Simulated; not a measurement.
Polarisabilities and homonuclear dispersion coefficients (atomic units). Calculated with a radial shooting solver on a logarithmic mesh with Libxc functionals: scalar-relativistic Kohn-Sham, LB94 model potential, spin-polarised, spherical densities, finite nucleus; open shells are filled with parallel spins first (spin-orbit coupling, left out, can overturn this in heavy ions); Fermi nuclear charge, rms radius of each element as measured or else 0.836 A^(1/3) + 0.57 fm. Response by self-consistent Sternheimer equations with the Hartree and adiabatic LDA kernel, the relativistic mass of each level held fixed and spin-orbit coupling left out. For heavy and open-shell atoms this level of theory can miss by tens of per cent. "Uncoupled" leaves out the induced potential. Quadrupole and octupole values are given only where no p, d or f shell is open.

[
 {"species": "Kr3+", "configuration": "[Ar] 3d10 4s2 4p3", "alpha1 (bohr^3)": "5.375", "alpha1, uncoupled": "8.448", "alpha2 (bohr^5)": "-", "alpha3 (bohr^7)": "-", "C6": "21.25", "C8": "-", "recommended alpha1": "-"},
 {"species": "Br+", "configuration": "[Ar] 3d10 4s2 4p4", "alpha1 (bohr^3)": "12.18", "alpha1, uncoupled": "18.77", "alpha2 (bohr^5)": "-", "alpha3 (bohr^7)": "-", "C6": "74.70", "C8": "-", "recommended alpha1": "-"},
 {"species": "Al3+", "configuration": "[Ne]", "alpha1 (bohr^3)": "0.2786", "alpha1, uncoupled": "0.3139", "alpha2 (bohr^5)": "0.2357", "alpha3 (bohr^7)": "0.3388", "C6": "0.2601", "C8": "1.135", "recommended alpha1": "-"},
 {"species": "Pu", "configuration": "[Rn] 5f6 7s2", "alpha1 (bohr^3)": "107.9", "alpha1, uncoupled": "213.0", "alpha2 (bohr^5)": "-", "alpha3 (bohr^7)": "-", "C6": "-", "C8": "-", "recommended alpha1": "132 +/- 20"},
 {"species": "Al2+", "configuration": "[Ne] 3s1", "alpha1 (bohr^3)": "11.70", "alpha1, uncoupled": "13.79", "alpha2 (bohr^5)": "33.57", "alpha3 (bohr^7)": "186.5", "C6": "28.97", "C8": "550.3", "recommended alpha1": "-"},
 {"species": "Pt+", "configuration": "[Xe] 4f14 5d9", "alpha1 (bohr^3)": "14.05", "alpha1, uncoupled": "24.24", "alpha2 (bohr^5)": "-", "alpha3 (bohr^7)": "-", "C6": "104.2", "C8": "-", "recommended alpha1": "-"},
 {"species": "Li+", "configuration": "[He]", "alpha1 (bohr^3)": "0.1984", "alpha1, uncoupled": "0.2123", "alpha2 (bohr^5)": "0.1225", "alpha3 (bohr^7)": "0.1836", "C6": "0.08162", "C8": "0.2793", "recommended alpha1": "-"},
 {"species": "Cd", "configuration": "[Kr] 4d10 5s2", "alpha1 (bohr^3)": "34.19", "alpha1, uncoupled": "65.85", "alpha2 (bohr^5)": "249.0", "alpha3 (bohr^7)": "3431", "C6": "279.0", "C8": "11240", "recommended alpha1": "46 +/- 2"},
 {"species": "Ar", "configuration": "[Ar]", "alpha1 (bohr^3)": "11.45", "alpha1, uncoupled": "17.38", "alpha2 (bohr^5)": "55.00", "alpha3 (bohr^7)": "568.4", "C6": "67.03", "C8": "1729", "recommended alpha1": "11.083 +/- 0.007"},
 {"species": "Rh", "configuration": "[Kr] 4d8 5s1", "alpha1 (bohr^3)": "39.89", "alpha1, uncoupled": "67.33", "alpha2 (bohr^5)": "-", "alpha3 (bohr^7)": "-", "C6": "325.4", "C8": "-", "recommended alpha1": "66 +/- 10"}
]

Recommended values: Schwerdtfeger and Nagle, table of static dipole polarisabilities (2023 update), measured or computed.

Cost: 10 timed runs behind this took 0.09 to 2.1 s of wall time each (median 0.78 s), on one thread (processor not recorded).
